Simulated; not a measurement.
# Exercise with solution: hopping rate and mobility from the reorganisation energy

C11H10O3S, SMILES C=Cc1cc(S(C)(=O)=O)c2ccoc2c1.

Geometry: PBE-D3(BJ)/def2-SVP. This is a generated structure with no PubChem entry under its InChIKey; it may be hypothetical. The values are those of a single conformer.

Four-point relaxation energies from PBE-D3(BJ)/def2-SVP, gas phase: hole: ion 145 meV, neutral 151 meV; electron: ion 166 meV, neutral 168 meV. Assume, for the exercise, a transfer integral of 30 meV, an outer reorganisation energy of 100 meV, equal site energies, a hop of 4.0 Å along one direction and 298.15 K (kT = 25.69 meV).

Problem. Find the Marcus rate and the mobility for each carrier.

Solution. 
k = (2π/ħ) t² (4π λ kT)^(−1/2) exp(−λ/4kT), ħ = 6.582×10⁻¹³ meV s; for a chain D = k a² and μ = e D/kT.
Hole: λ = 145 + 151 + 100 = 396 meV, barrier λ/4 = 99 meV, k = 5.1e11 s⁻¹, μ = 0.032 cm²/(V s).
Electron: λ = 166 + 168 + 100 = 434 meV, barrier λ/4 = 108 meV, k = 3.4e11 s⁻¹, μ = 0.021 cm²/(V s).
The rate is non-adiabatic hopping, which holds while t is well under λ. Disorder and quantum modes are left out.
